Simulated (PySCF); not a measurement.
Geometry:
```csv
atom,x (Å),y (Å),z (Å)
Mo1,-0.897,-0.777,-0.928
N2,-0.642,1.493,-0.632
C3,0.724,1.873,-0.985
C4,1.764,0.922,-0.402
N5,1.383,-0.484,-0.576
C6,1.719,-1.363,0.542
C7,0.717,-1.233,1.717
N8,-0.511,-0.510,1.361
C9,-0.557,0.899,1.779
C10,-1.129,1.820,0.706
H11,-1.285,1.871,-1.322
H12,0.965,2.909,-0.675
H13,0.783,1.835,-2.083
H14,2.744,1.138,-0.861
H15,1.894,1.113,0.672
H16,1.777,-0.860,-1.435
H17,2.748,-1.186,0.909
H18,1.680,-2.389,0.153
H19,1.200,-0.753,2.587
H20,0.436,-2.246,2.036
H21,-1.320,-1.011,1.717
H22,-1.151,1.023,2.701
H23,0.462,1.215,2.042
H24,-0.915,2.871,0.985
H25,-2.222,1.700,0.672
C26,-0.953,-0.808,-2.858
O27,-0.962,-0.812,-4.025
C28,-2.828,-0.831,-0.944
O29,-3.995,-0.840,-0.928
C30,-0.906,-2.710,-0.964
O31,-0.885,-3.878,-0.965
```

Geometry: PBE0-D3(BJ)/def2-SVP; GIAO shifts from PySCF 2.14, gas phase, scalar relativity only through the core potential, averaged over equivalent atoms.

At PBE0/pcSseg-1 (def2-TZVP on Mo) (370 basis functions):
| atoms | δ (ppm) |
| --- | --- |
| N2/N5/N8 | 34.5 |
| C26/C28/C30 | 238.6 |
| C3/C4/C6/C7/C9/C10 | 52.0 |
| H11/H16/H21 | 3.22 |
| H12/H13/H14/H15/H17/H18/H19/H20/H22/H23/H24/H25 | 2.68 |
| O27/O29/O31 | 434.1 |

Referencing at the same level of theory: ¹⁵N (σ = 265.67 ppm) against NH3; ¹³C (σ = 184.41 ppm), ¹H (σ = 31.27 ppm) vs TMS; H2O for ¹⁷O (σ = 334.56 ppm).

Estimate the result of repeating the calculation with KT2/pcSseg-1 (def2-TZVP on Mo).

Results:


| atoms | δ at KT2/pcSseg-1 (def2-TZVP on Mo) | change |
| --- | --- | --- |
| N2/N5/N8 | 43.8 | +9.3 |
| C26/C28/C30 | 213.0 | -25.6 |
| C3/C4/C6/C7/C9/C10 | 53.9 | +1.9 |
| H11/H16/H21 | 3.65 | +0.43 |
| H12/H13/H14/H15/H17/H18/H19/H20/H22/H23/H24/H25 | 2.82 | +0.14 |
| O27/O29/O31 | 414.7 | -19.4 |

Shifts are taken against calculated references (same method and geometry level): ¹⁵N (264.30 ppm) vs NH3; ¹³C (183.22 ppm) and ¹H (31.18 ppm) vs TMS; ¹⁷O (330.66 ppm) against H2O.

The largest change is at C26/C28/C30 (carbon bonded to Mo, O). Cost: 370 basis functions.

Mo is described by an effective core potential, so it has no shielding of its own here; spin–orbit effects on the atoms bonded to it, which can be large, are absent, and the values of these neighbours are rough. Unscaled 17O shifts of doubly bonded oxygen tend to come out too high, by tens of ppm or more. Experimental scales use liquid or dissolved standards, which lie at an offset from isolated NH3 (liquid NH3: subtract about 20 ppm) and H2O (liquid H2O: subtract about 36 ppm).

Wall time of the runs with 31 atoms in the input: PBE0/pcSseg-1 Mo:def2-TZVP NMR shielding, 3.8 min; KT2/pcSseg-1 Mo:def2-TZVP NMR shielding, 4 min. They ran on 2 threads of Intel Xeon Platinum 8259CL. The times give a sense of scale, and aren't a controlled comparison. The hosts were shared with other jobs.
